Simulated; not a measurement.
Consider the formal exchange of groups at a B–Br bond: `NB(S)Br` + `ClC(Cl)(Br)Br` → `NB(S)Cl` + `ClC(Br)(Br)Br`.

Program: an electronic-structure code. Geometries: PBE0-D4/def2-TZVP. ΔE: electronic, gas phase. CCSD(T)/CBS adds triple-zeta CCSD(T) − MP2 to the extrapolated MP2 energy (def2 sets, frozen cores). This one scheme is used for every species. Functionals use def2-TZVPP. B3LYP here is the variant with VWN-RPA as its local correlation; programs differ in this. For Br outer-core shells are correlated without core-valence functions, which leaves a few kJ/mol of doubt a bond. Scalar relativity is left out up to krypton. One conformer a species, not always the lowest.

`NB(S)Br`:

```xyz
7

N     0.098   -0.853   -0.858
B     0.104    0.179    0.071
S    -1.200    0.297    1.325
Br    1.535    1.483   -0.009
H     0.808   -0.943   -1.564
H    -0.609   -1.568   -0.882
H    -0.735    1.405    1.917
```

`ClC(Cl)(Br)Br`:

```xyz
5

Cl    0.792    1.595   -0.085
C    -0.010    0.037    0.026
Cl   -1.240    0.087    1.277
Br    1.295   -1.332    0.458
Br   -0.837   -0.387   -1.677
```

`NB(S)Cl`:

Cartesian coordinates in Å:
```
N -0.796 0.342 0.449
B 0.053 -0.520 -0.235
S 1.754 -0.139 -0.736
Cl -0.535 -2.133 -0.672
H -1.731 0.071 0.700
H -0.540 1.271 0.733
H 1.795 1.108 -0.238
```

`ClC(Br)(Br)Br`:

Cartesian coordinates in Å:
```
Cl -0.459 1.300 -1.145
C -0.010 0.029 -0.026
Br 1.630 0.512 0.884
Br 0.258 -1.626 -0.994
Br -1.419 -0.215 1.281
```

```csv
level,ΔE (kJ/mol),difference from CCSD(T)/CBS
PBE-D4,-8.4,-0.4
r2SCAN-D4,-7.7,0.3
PBE0-D4,-7.2,0.8
B2PLYP,-10.2,-2.2
PBE,-8.0,0.0
r2SCAN,-7.7,0.3
PBE0,-6.8,1.2
B3LYP,-9.6,-1.6
HF/def2-TZVPP,-7.4,0.6
SCS-MP2/def2-TZVPP,-11.4,-3.4
CCSD/def2-TZVPP,-9.8,-1.8
CCSD(T)/def2-TZVPP,-9.9,-1.9
HF/def2-QZVPP,-7.9,0.1
SCS-MP2/def2-QZVPP,-10.6,-2.6
HF/CBS(def2),-8.0,0.0
MP2/CBS(def2),-9.3,-1.3
CCSD(T)/CBS,-8.0,0
```

Largest T1 diagnostic among the species: 0.011.

CCSD(T)/CBS has its own doubt, a few kJ/mol and more with outer-core shells, so smaller differences from it don't rank the levels.

Wall times of runs on species here (5 to 7 atoms): PBE-D4/def2-TZVPP single point (4 runs), 1.7 to 4.3 s each on 2 to 4 threads; r2SCAN-D4/def2-TZVPP single point (4 runs), 3.3 to 9 s each on 2 to 4 threads; PBE0-D4/def2-TZVP relaxation (4 runs), 16 to 39 s each on 2 to 4 threads, plus one NVIDIA H100 GPU for one of the runs; PBE0-D4/def2-TZVP vibrational analysis (3 runs), 59 to 65 s each on 2 to 4 threads, plus one NVIDIA H100 GPU for one of the runs. The processor was AMD EPYC 7R13 (where recorded). Some hosts and some GPUs were shared, so the times are rough. The program was a development build.
